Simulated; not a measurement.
Mc, configuration [Rn] 5f14 6d10 7s1 7p3 7d1 (a chosen configuration; the ground configuration is not known). Method: Dirac Kohn-Sham, B86b exchange with PBE correlation, spin-unpolarised, spherical densities, point nucleus; open shells are shared between the two j in proportion to 2j + 1; computed with a radial shooting solver on a logarithmic mesh with Libxc functionals.

Unscreened Slater integrals over Kohn-Sham orbitals (cm^-1). Large and small components are both included.

integral          value
F0(7d5/2,7d5/2)   23706
F2(7d5/2,7d5/2)   11789
F4(7d5/2,7d5/2)  7531.0
F0(7d5/2,7d3/2)   24579
F2(7d5/2,7d3/2)   12097
G2(7d5/2,7d3/2)   12059
G4(7d5/2,7d3/2)  7685.8
F0(7d5/2,7p3/2)   30886
F2(7d5/2,7p3/2)  9281.4
G1(7d5/2,7p3/2)  7101.9
G3(7d5/2,7p3/2)  4362.8
F0(7d5/2,7p1/2)   31492
G3(7d5/2,7p1/2)  1634.8
F0(7d3/2,7d3/2)   25584
F2(7d3/2,7d3/2)   12566
F0(7d3/2,7p3/2)   33268
F2(7d3/2,7p3/2)   11057
G1(7d3/2,7p3/2)  9608.8
G3(7d3/2,7p3/2)  5847.2
F0(7d3/2,7p1/2)   34097
G1(7d3/2,7p1/2)  3748.0
F0(7p3/2,7p3/2)   61848
F2(7p3/2,7p3/2)   33548
F0(7p3/2,7p1/2)   69738
G2(7p3/2,7p1/2)   30453
F0(7p1/2,7p1/2)   83589

Cost: the run behind this took 0.32 s of wall time on one thread (processor not recorded).
